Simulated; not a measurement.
Am80+, configuration [Ne] 3s2 3p3 (the NIST ground configuration).

Method: scalar-relativistic Kohn-Sham, r2SCAN, spin-polarised, spherical densities, finite nucleus; open shells are filled with parallel spins first (spin-orbit coupling, left out, can overturn this in heavy ions); meta-GGA in the generalised Kohn-Sham scheme; Fermi nuclear charge, rms radius 5.9048 fm; computed with a radial shooting solver on a logarithmic mesh with Libxc functionals.

Energy parts (hartree):
| part | energy |
|---|---|
| total | -21739.7206 |
| kinetic | 27257.0954 |
| electron-nucleus | -50418.0771 |
| Hartree | 1647.0424 |
| exchange-correlation | -225.7814 |

Orbitals (lengths in bohr, moments of r in powers of bohr; r(max) is where P^2 peaks; r(90%) holds 90 % of the orbital's charge):
orbital	occ.	eigenvalue (hartree)	r(max)	r(90%)	<r>
1s up	1	-4895.204	0.007660	0.0242	0.01301
1s down	1	-4894.290	0.007659	0.0242	0.01301
2s up	1	-1145.205	0.04572	0.0845	0.05407
2s down	1	-1144.827	0.04573	0.0844	0.05406
2p up	3	-990.1938	0.03932	0.0827	0.05064
2p down	3	-989.4735	0.03935	0.0827	0.05064
3s up	1	-459.3641	0.1252	0.193	0.1323
3s down	1	-456.8658	0.1252	0.193	0.1324
3p up	3	-414.6434	0.1268	0.199	0.1342
3p down	0	-412.1871	0.1268	0.199	0.1343
3d up	0	-384.9952	0.1019	0.182	0.1199
3d down	0	-383.0280	0.1015	0.182	0.1197
4s up	0	-241.2816	0.2503	0.351	0.2483
4s down	0	-239.3095	0.2498	0.350	0.2475

The highest occupied level is 3p up at -11283.0 eV. The spin density at the nucleus is -171.5 e/bohr^3 (1s -974.9, 2s 479.4, 3s 324.0).

Cost: the run behind this took 0.09 s of wall time on one thread (processor not recorded).
